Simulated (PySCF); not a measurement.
Predicted microwave data (PBE0/pcSseg-1 in PySCF (dipole) on a GFN2-xTB geometry, gas phase) for one isomer of C5H11NO2Si:

| Property | Result |
| --- | --- |
| Rotational constants | A = 6192, B = 509.7, C = 476.9 MHz |
| Dipole components | \|μa\| = 2.49 D, \|μb\| = 3.06 D, \|μc\| = 0.16 D |
| Inertial defect | -13.48 u·Å² |
| κ | -0.99 |

Question: Which structure is it? (One computed conformer of each.)
A. `[CH3:1]/[C:2](=[N:3]/[SiH3:4])[C@@H:5]([CH3:6])[O:7][CH:8]=[O:9]` with C1–C2–C5–C6 100°, C2–C5–O7–C8 66°, C5–O7–C8–O9 2°
B. `[CH2:1]=[CH:2][O:3][SiH2:4][CH2:5][C:6](=[O:7])[NH:8][CH3:9]` with C1–C2–O3–Si4 0°, C2–O3–Si4–C5 -179°, O3–Si4–C5–C6 178°, Si4–C5–C6–O7 5°, C5–C6–N8–C9 179°
C. `[CH3:1][O:2][CH2:3][SiH2:4][O:5][C@H:6]([CH3:7])[C:8]#[N:9]` with C1–O2–C3–Si4 -172°, O2–C3–Si4–O5 61°, C3–Si4–O5–C6 -42°, Si4–O5–C6–C7 -160°

Answer: B. It is C=CO[SiH2]CC(=O)NC, a near-prolate asymmetric top. The candidates at the same level (rigid rotor, commonest isotopes):

```tsv
SMILES	A (MHz)	B (MHz)	C (MHz)	μa (D)	μb (D)	μc (D)	Δ (u·Å²)	point group	rotor
C/C(=N/[SiH3])[C@@H](C)OC=O	1449	1212	1059	1.09	1.02	2.35	-288.49	C1	asymmetric top
COC[SiH2]O[C@H](C)C#N	1671	1166	794.7	0.51	1.45	1.62	-100.05	C1	asymmetric top
C=CO[SiH2]CC(=O)NC	6192	509.7	476.9	2.49	3.06	0.16	-13.48	near Cs	near-prolate asymmetric top
```

`COC[SiH2]O[C@H](C)C#N` has B 129 % too high; `C/C(=N/[SiH3])[C@@H](C)OC=O` has B 138 % too high. No structure here is proved a minimum.

Time and hardware: 3 timed runs behind this (PBE0/pcSseg-1 NMR shielding; inputs of 20 atoms) took 36 to 92 s of wall time each, on one thread of Arm Neoverse N1 or Arm Neoverse V2. The hosts were shared with other jobs.
